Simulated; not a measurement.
Reactions of N-methylpyrrolidone (NMP).

Gas-phase electronic energies from the program, PBE0-D4/def2-TZVP geometries. CCSD(T)/CBS adds triple-zeta CCSD(T) − MP2 to the extrapolated MP2 energy (def2 sets, frozen cores). This one scheme is used for every species, atoms too. DFT in def2-TZVPP. No spin–orbit coupling; open shells (•) take unrestricted orbitals. Spin–orbit coupling would lower the free atoms: a little for C, O. def2 core potentials past Kr. Bonds to Sn are less sure, by a few kJ/mol each and by 10 to 20 or more in all where they break to atoms, as the def2 sets lack core-valence functions. Each species was taken in one conformer, which may not be the lowest.

| reaction | CCSD(T)/CBS(def2) (kJ/mol) |
| --- | --- |
| `CN1CCCC1=O` + `[CH3][SnH]([OH])[SH]` → `C[O][SnH]([CH3])[SH]` + `O=C1CCCN1` | ? |
| `CN1CCCC1=O` + `BNB` → `BN(B)C` + `O=C1CCCN1` | 25 |
| `CN1CCCC1=O` → `[CH2]` (triplet) + `O=C1CCCN1` | 426 |
| `CN1CCCC1=O` → 5 C• + 9 H• + N• + O• | 6751 |

Fill in the missing values. (Estimate.)

The program gave: `CN1CCCC1=O` + `[CH3][SnH]([OH])[SH]` → `C[O][SnH]([CH3])[SH]` + `O=C1CCCN1`: +48.5 kJ/mol.

Largest T1 diagnostic: 0.013, for `O=C1CCCN1`.

Wall times of runs on species here: PBE0-D4/def2-TZVP vibrational analysis (6 runs), 1.9 s to 3.6 min each. They ran on 2 to 4 threads of various AMD EPYC, Arm Neoverse and Intel Xeon processors (where recorded), plus one NVIDIA H100 GPU for one of the runs. Some shared hosts and GPUs; development build.
